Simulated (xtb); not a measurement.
xtb input (GFN1-xTB):

```bash
xtb mol.xyz --gfn 1 --opt tight --chrg 0 --uhf 1
```
mol.xyz:
```
2

Sn    -0.00000000    -0.00000000    -0.29954676
F      0.00000000     0.00000000     1.66414866
```

Output:

```
-----------------------------------------------------------
     |                   =====================                   |
     |                           x T B                           |
     |                   =====================                   |
     |                         S. Grimme                         |
     |          Mulliken Center for Theoretical Chemistry        |
     |                    University of Bonn                     |
      -----------------------------------------------------------

   xtb is free software: you can redistribute it and/or modify it under
   the terms of the GNU Lesser General Public License as published by
   the Free Software Foundation, either version 3 of the License, or
   (at your option) any later version.

   xtb is distributed in the hope that it will be useful,
   but WITHOUT ANY WARRANTY; without even the implied warranty of
   MERCHANTABILITY or FITNESS FOR A PARTICULAR PURPOSE.  See the
   GNU Lesser General Public License for more details.

   Cite this work as:
   * C. Bannwarth, E. Caldeweyher, S. Ehlert, A. Hansen, P. Pracht,
     J. Seibert, S. Spicher, S. Grimme, WIREs Comput. Mol. Sci., 2020, 11,
     e01493. DOI: 10.1002/wcms.1493

   for GFN2-xTB:
   * C. Bannwarth, S. Ehlert and S. Grimme., J. Chem. Theory Comput., 2019,
     15, 1652-1671. DOI: 10.1021/acs.jctc.8b01176
   for GFN1-xTB:
   * S. Grimme, C. Bannwarth, P. Shushkov, J. Chem. Theory Comput., 2017,
     13, 1989-2009. DOI: 10.1021/acs.jctc.7b00118
   for GFN0-xTB:
   * P. Pracht, E. Caldeweyher, S. Ehlert, S. Grimme, ChemRxiv, 2019, preprint.
     DOI: 10.26434/chemrxiv.8326202.v1
   for GFN-FF:
   * S. Spicher and S. Grimme, Angew. Chem. Int. Ed., 2020, 59, 15665-15673.
     DOI: 10.1002/anie.202004239

   for ALPB and GBSA implicit solvation:
   * S. Ehlert, M. Stahn, S. Spicher, S. Grimme, J. Chem. Theory Comput.,
     2021, 17, 4250-4261. DOI: 10.1021/acs.jctc.1c00471

   for ddCOSMO and CPCM-X implicit solvation:
   * M. Stahn, S. Ehlert, S. Grimme, J. Phys. Chem. A,
     2023, XX, XXXX-XXXX. DOI: 10.1021/acs.jpca.3c04382

   for DFT-D4:
   * E. Caldeweyher, C. Bannwarth and S. Grimme, J. Chem. Phys., 2017,
     147, 034112. DOI: 10.1063/1.4993215
   * E. Caldeweyher, S. Ehlert, A. Hansen, H. Neugebauer, S. Spicher,
     C. Bannwarth and S. Grimme, J. Chem. Phys., 2019, 150, 154122.
     DOI: 10.1063/1.5090222
   * E. Caldeweyher, J.-M. Mewes, S. Ehlert and S. Grimme, Phys. Chem. Chem. Phys.
     2020, 22, 8499-8512. DOI: 10.1039/D0CP00502A

   for sTDA-xTB:
   * S. Grimme and C. Bannwarth, J. Chem. Phys., 2016, 145, 054103.
     DOI: 10.1063/1.4959605

   in the mass-spec context:
   * V. Asgeirsson, C. Bauer and S. Grimme, Chem. Sci., 2017, 8, 4879.
[...]
      -------------------------------------------------------------
         1        2.0000           -0.9351480             -25.4467
         2        2.0000           -0.7501783             -20.4134
         3        2.0000           -0.4805783             -13.0772
         4        2.0000           -0.4805783             -13.0772
         5        2.0000           -0.4739412             -12.8966
         6        0.5000           -0.2903085              -7.8997 (HOMO)
         7        0.5000           -0.2903085              -7.8997 (LUMO)
         8                         -0.2167373              -5.8977
         9                         -0.1009456              -2.7469
        10                         -0.1009456              -2.7469
        11                         -0.0582577              -1.5853
       ...                                ...                  ...
        13                          0.1935548               5.2669
      -------------------------------------------------------------
                  HL-Gap            0.0000000 Eh            0.0000 eV
             Fermi-level           -0.3362167 Eh           -9.1489 eV

 SCC (total)                   0 d,  0 h,  0 min,  0.002 sec
 SCC setup                      ...        0 min,  0.000 sec (  4.179%)
 Dispersion                     ...        0 min,  0.000 sec (  0.961%)
 classical contributions        ...        0 min,  0.000 sec (  0.336%)
 integral evaluation            ...        0 min,  0.001 sec ( 47.401%)
 iterations                     ...        0 min,  0.000 sec ( 14.649%)
 molecular gradient             ...        0 min,  0.001 sec ( 26.065%)
 printout                       ...        0 min,  0.000 sec (  5.568%)

         :::::::::::::::::::::::::::::::::::::::::::::::::::::
         ::                     SUMMARY                     ::
         :::::::::::::::::::::::::::::::::::::::::::::::::::::
         :: total energy              -7.591098372437 Eh    ::
         :: gradient norm              0.000035108353 Eh/a0 ::
         :: HOMO-LUMO gap              0.000000000000 eV    ::
         ::.................................................::
         :: SCC energy                -7.591898711955 Eh    ::
         :: -> electrostatic           0.034484013314 Eh    ::
         :: repulsion energy           0.000982777559 Eh    ::
         :: dispersion energy         -0.000182438041 Eh    ::
         :: halogen bond corr.         0.000000000000 Eh    ::
         :: add. restraining           0.000000000000 Eh    ::
         :: total charge               0.000000000000 e     ::
         :::::::::::::::::::::::::::::::::::::::::::::::::::::

           -------------------------------------------------
          |                Property Printout                |
           -------------------------------------------------

    * Orbital Energies and Occupations

         #    Occupation            Energy/Eh            Energy/eV
      -------------------------------------------------------------
         1        2.0000           -0.9351480             -25.4467
         2        2.0000           -0.7501783             -20.4134
         3        2.0000           -0.4805783             -13.0772
         4        2.0000           -0.4805783             -13.0772
         5        2.0000           -0.4739412             -12.8966
         6        0.5000           -0.2903085              -7.8997 (HOMO)
         7        0.5000           -0.2903085              -7.8997 (LUMO)
         8                         -0.2167373              -5.8977
         9                         -0.1009456              -2.7469
        10                         -0.1009456              -2.7469
        11                         -0.0582577              -1.5853
        12                         -0.0582577              -1.5853
        13                          0.1935548               5.2669
      -------------------------------------------------------------
                  HL-Gap            0.0000000 Eh            0.0000 eV
             Fermi-level           -0.3362167 Eh           -9.1489 eV

  Mulliken/CM5 charges         n(s)   n(p)   n(d)
     1Sn    0.37868  0.40326   1.991  1.441  0.189
     2F    -0.37868 -0.40326   1.830  5.549  0.000

Wiberg/Mayer (AO) data.
largest (>0.10) Wiberg bond orders for each atom

 ---------------------------------------------------------------------------
     #   Z sym  total        # sym  WBO       # sym  WBO       # sym  WBO
 ---------------------------------------------------------------------------
     1  50 Sn   1.052 --     2 F    1.052
     2   9 F    1.052 --     1 Sn   1.052
 ---------------------------------------------------------------------------

Topologies differ in total number of bonds
Writing topology from bond orders to xtbtopo.mol

 dipole moment from electron density (au)
     X       Y       Z
  -0.0000   0.0000  -1.9277  total (Debye):    4.900

           -------------------------------------------------
          |                Geometry Summary                 |
           -------------------------------------------------

      molecular mass/u    :      137.7085158
   center of mass at/Å    :       -0.0000000       0.0000000      -0.0358412
  moments of inertia/u·Å² :        0.0000000E+00   0.6443980E+02   0.6443980E+02
rotational constants/cm⁻¹ :             Infinity   0.2616028E+00   0.2616028E+00

optimized geometry written to: xtbopt.xyz

           -------------------------------------------------
          | TOTAL ENERGY               -7.591098372437 Eh   |
          | GRADIENT NORM               0.000035108353 Eh/α |
          | HOMO-LUMO GAP               0.000000000000 eV   |
           -------------------------------------------------

------------------------------------------------------------------------
Note: The following floating-point exceptions are signalling: IEEE_DIVIDE_BY_ZERO IEEE_DENORMAL
normal termination of xtb
------------------------------------------------------------------------
 total:
 SCF:
 ANC optimizer:
```
